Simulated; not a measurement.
The uranium ion U4+, configuration [Rn] 5f2 (the NIST ground configuration). Calculated with a radial shooting solver on a logarithmic mesh with Libxc functionals: scalar-relativistic Kohn-Sham, SOGGA, spin-unpolarised, spherical densities, point nucleus.

Radial electron density D(r) = 4 pi r^2 rho(r):

r (bohr)  D(r) (e/bohr)
0.002198          57.08
0.003002          77.84
0.004102          100.5
0.005559          120.2
0.007595          131.9
0.01038           130.5
0.01406           120.4
0.01921           118.0
0.02624           140.4
0.03557           173.4
0.04859           176.0
0.06638           147.2
0.09069           153.8
0.1229            173.3
0.1679            127.8
0.2294            109.4
0.3109            123.3
0.4247            73.04
0.5802            41.63
0.7864            33.29
1.074             17.69
1.468             10.35
2.005             4.830
2.717            0.9923
3.712           0.06427
5.072         0.0009835

D(r) has 4 maxima, at r = 0.00856, 0.0424, 0.118, 0.292 bohr, and minima at 0.0173, 0.0748, 0.208 bohr, inside which lie 1.84, 10.85, 30.06 electrons.

The calculation behind this needed 0.28 s on one thread (processor not recorded).
